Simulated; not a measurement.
## Reading a saddle point

A first-order saddle point of CH6AlClO, closed shell, PBE0-D4/def2-TZVP, with one imaginary mode of 263i cm⁻¹:

```
atom    x (Å)    y (Å)    z (Å)
 Al1  -0.3686  -0.1444   0.2538
 Cl2   1.8742  -0.5029   1.5432
  C3   0.1548   0.5745  -1.4644
  O4  -1.4036   0.7166   1.2839
  H5   0.9581  -1.4513   1.1656
  H6  -0.2614  -1.7640   0.5352
  H7   0.9997   0.0279  -1.8900
  H8   0.4405   1.6259  -1.3733
  H9  -0.6717   0.5207  -2.1792
 H10  -1.7219   0.3968   2.1253
```

Program: an electronic-structure code. Basis: def2-TZVPP and def2-QZVPP. Cores are frozen in the correlated methods. Extrapolation: Hartree–Fock as exp(−7.88 √X), correlation as X^−2.97.

Question: Which contacts change along the imaginary mode, and what lies on either side? (Judge from chemistry; the calculation decides.)

Answer: Computed: The step is CH₄AlClO ([CH3][Al]([OH])[Cl]) + H₂ → CH₅AlO ([CH3][AlH][OH]) + HCl, with the molecules in contact on both sides. Shortening one way: Al1–H6, Cl2–H5; lengthening the same way: Al1–Cl2, H5–H6.
```
   pair  one side (Å)  saddle (Å)  other side (Å)
 Al1–H6          2.46        1.65            1.60
 Cl2–H5          3.09        1.37            1.28
Al1–Cl2          2.11        2.61            2.76
  H5–H6          0.75        1.41            2.64
```

Question: Which side is lower, and how far does the saddle lie above each? (An estimate is asked for; the value comes from the calculation.)

Answer: Computed: The side with Al1–Cl2, H5–H6 short is lower by 34.14 kcal/mol; the saddle lies 38.33 kcal/mol above it and 4.19 kcal/mol above the other (CCSD(T) at an estimated basis limit (MP2 extrapolated from triple and quadruple zeta, plus CCSD(T) − MP2 in triple zeta); electronic energies).

No T1 diagnostic of these runs exceeds 0.011.

Labels in which every atom is bracketed show which atoms are joined, not bond orders.

For scale, one of the runs: CCSD(T)/def2-TZVPP, 230 basis functions, launched by `dft run in.yaml --threads 4 --pin off --events-out ev --progress --plain --max-ram 9574MiB`. Time: 79 s of wall clock on 4 CPU threads of an Arm Neoverse V1; the host was shared. Peak host memory: 3.8 GiB.
